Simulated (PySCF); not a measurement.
**How methods differ on the ionisation energy of Ra⁸⁵⁺**

Ra⁸⁵⁺ [He] 2s1 [2s1/2^1, M_J = 1/2] → Ra⁸⁶⁺ 1s2, as a difference of total energies. Calculation: PySCF 2.14, in an even-tempered Gaussian basis (16 s from 84 bohr⁻², ratio 2.4; 13 p from 110 bohr⁻², ratio 2.4; 5 d from 340 bohr⁻², ratio 2.6; 4 f from 500 bohr⁻², ratio 2.6); the two-component X2C-1e Hamiltonian. Correlated levels: nothing frozen; the 22 highest virtual spinors dropped. "Screened" scales the spin-orbit matrix elements by Boettger's factors to mimic the two-electron term; Breit and QED terms are absent.

```json
{"method": "GHF (screened spin-orbit)", "ionisation energy (eV)": "29529.1"}
{"method": "GMP2 (screened spin-orbit)", "ionisation energy (eV)": "29529.4"}
```

For this ion Breit and QED terms and the two-electron picture change, all absent here, outweigh the correlation shift from GHF to GMP2.

For comparison: 29479.8 ± 0.5 eV (theoretical estimate listed by NIST; NIST Atomic Spectra Database, ionization energies).
